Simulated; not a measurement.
Geometry optimisation, RKS B3LYP-D4/def2-SVP.

Input file:

```yaml
crystal:
  periodic: [false, false, false]
  atoms:
    - { symbol: C, position_ang: [-1.04398, 0.87142, -1.05149] }
    - { symbol: Si, position_ang: [-0.18245, -0.33992, -0.18256] }
    - { symbol: O, position_ang: [1.02273, -0.63974, 1.02968] }
    - { symbol: F, position_ang: [-0.43953, -1.96447, -0.43886] }
    - { symbol: H, position_ang: [-0.73446, 1.90427, -0.742] }
    - { symbol: H, position_ang: [1.16114, -1.57065, 1.17038] }
total_charge: -1
basis:
  gaussian: { orbitals: def2-SVP }
hamiltonian:
  xc: b3lyp
  dispersion: d4
relax:
  f_tol: 0.015
  max_steps: 40
```

Launched with:

```bash
$ dft run input.yaml --threads 1 --pin off --max-ram 2048MiB --backend cpu --events-out ev --progress --plain --runs-dir out
```

Where does it end, and by what steps?

It converged. Limits of this set-up: an anion without diffuse functions, the dipole of an ion depends on the origin. After 6 steps the energy has fallen by 0.045 eV; C1 moved furthest, 0.04 Å.

```csv
step,energy less start (eV),largest force component (eV/Å),accepted
0,0.0000,1.212,yes
1,-0.0377,0.391,yes
2,-0.0443,0.056,yes
3,-0.0448,0.020,yes
4,-0.0449,0.020,yes
5,-0.0449,0.027,yes
6,-0.0451,0.005,yes
```

```xyz
6
Properties=species:S:1:pos:R:3
C -1.023 0.847 -1.030
Si -0.174 -0.339 -0.174
O 1.029 -0.602 1.035
F -0.465 -1.968 -0.465
H -0.728 1.879 -0.735
H 1.144 -1.556 1.154
```

The run took 12 s on 1 thread of Intel(R) Xeon(R) Platinum 8488C (Sapphire Rapids), on a shared host, peak memory 0.17 GiB.
